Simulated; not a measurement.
`S[SiH2][GaH2]` + `CCO` → `CC[O][GaH2]` + `[SiH3]S`  (cleavage of the Ga–Si bond)

Isolated molecules relaxed with PBE0-D4/def2-TZVP; ΔE leaves out vibrations. CCSD(T)/CBS adds triple-zeta CCSD(T) − MP2 to the extrapolated MP2 energy (def2 sets, frozen cores). DFT in def2-TZVPP. For Ga outer-core shells are correlated without core-valence functions, which leaves a few kJ/mol of doubt a bond. Scalar relativity is left out up to krypton. Each species was taken in one conformer, which may not be the lowest.

(1) Is it downhill or uphill in electronic energy at CCSD(T)/CBS, and by how much? (An estimate is asked.)

(2) What do these levels give: PBE-D4, revPBE-D4, BLYP-D4, BHLYP, CCSD/def2-SVP, HF/CBS(def2)? (Best estimate.)

Largest T1 diagnostic among the species: 0.014.

Results:

(1) The program gave: Downhill: ΔE = -11.6 kcal/mol.

(2) The program gave: PBE-D4 -8.0, revPBE-D4 -8.5, BLYP-D4 -11.7, BHLYP -12.1, CCSD/def2-SVP -14.4, HF/CBS(def2) -14.0 kcal/mol.

From BLYP to BHLYP (50 % exact exchange), in def2-TZVPP and without D4, ΔE moves by −0.9 kcal/mol. Leaving LDA and LC-ωPBE aside and taking each functional with its dispersion term where it has one, the values, not all of them listed here, spread over 5.0 kcal/mol, from CAM-B3LYP-D4 to HSE06-D4. LDA lies −1.5 kcal/mol from PBE without D4.

Wall-clock times of runs on species here (6 to 11 atoms): BLYP-D4/def2-TZVPP single point (4 runs), 1.1 to 1.9 s each; CCSD(T)/def2-SVP single point (4 runs), 0.45 to 7 s each; PBE0-D4/def2-TZVPP single point (4 runs), 1.6 to 3 s each; PBE0-D4/def2-TZVP vibrational analysis (4 runs), 28 s to 2.6 min each. They ran on 2 to 4 threads of AMD EPYC 9R45 (where recorded). Some hosts were shared, and the program was a development build.
